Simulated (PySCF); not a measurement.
# Relativistic terms along the 14-electron series

Hartree-Fock calculated with PySCF 2.14 for the closed shells 1s1/2, 2s1/2, 2p1/2, 2p3/2, 3s1/2, 3p1/2, each ion in its own even-tempered s, p basis with a Gaussian nucleus. DC is four-component Dirac-Coulomb; Gaunt and Breit enter at first order (for levels, after relaxing the spinors in their mean field); X2C-1e keeps the bare 1/r₁₂; QED is absent.

Interval 2p3/2 − 2p1/2 (occupied levels) in eV:

| ion | bare X2C-1e | screened X2C-1e | DC | DC+Breit | bare/DC+Breit | screened/DC+Breit |
| --- | --- | --- | --- | --- | --- | --- |
| Ru³⁰⁺ | 150.6 | 143.9 | 143.1 | 140.9 | 1.068 | 1.021 |
| Sb³⁷⁺ | 282.2 | 271.0 | 269.9 | 266.2 | 1.060 | 1.018 |
| Ce⁴⁴⁺ | 491.9 | 474.3 | 472.9 | 466.9 | 1.054 | 1.016 |
| Tb⁵¹⁺ | 811.4 | 784.8 | 783.4 | 774.0 | 1.048 | 1.014 |
| Hf⁵⁸⁺ | 1282 | 1243 | 1242 | 1228 | 1.044 | 1.012 |
| Hg⁶⁶⁺ | 2078 | 2019 | 2020 | 1998 | 1.040 | 1.011 |
| Ac⁷⁵⁺ | 3442 | 3350 | 3356 | 3320 | 1.037 | 1.009 |
| Bh⁹³⁺ | 8789 | 8564 | 8606 | 8514 | 1.032 | 1.006 |

**Question.** Estimate the missing row, Fm⁸⁶⁺.

**Answer.** The calculation gives bare X2C-1e 6148; screened X2C-1e 5990; DC 6011; DC+Breit 5947; bare/DC+Breit 1.034; screened/DC+Breit 1.007.

The bare one-electron operator overshoots most at low Z (ratio 1.07 for Ru³⁰⁺, 1.03 for Bh⁹³⁺), because the two-electron spin-orbit terms, set mainly by the inner electrons, fall against the nuclear term as σ/Z; here (ratio − 1) × Z is 3.0 for the first ion and 3.5 for the last. From Z = 51 to 107 the DC+Breit interval grows as Z to the power 4.68.

Run times: 9 timed runs behind this took 50 s to 2.2 min of wall time each (median 82 s), on one thread of various Arm Neoverse and Intel Xeon processors. The hosts were shared with other jobs.
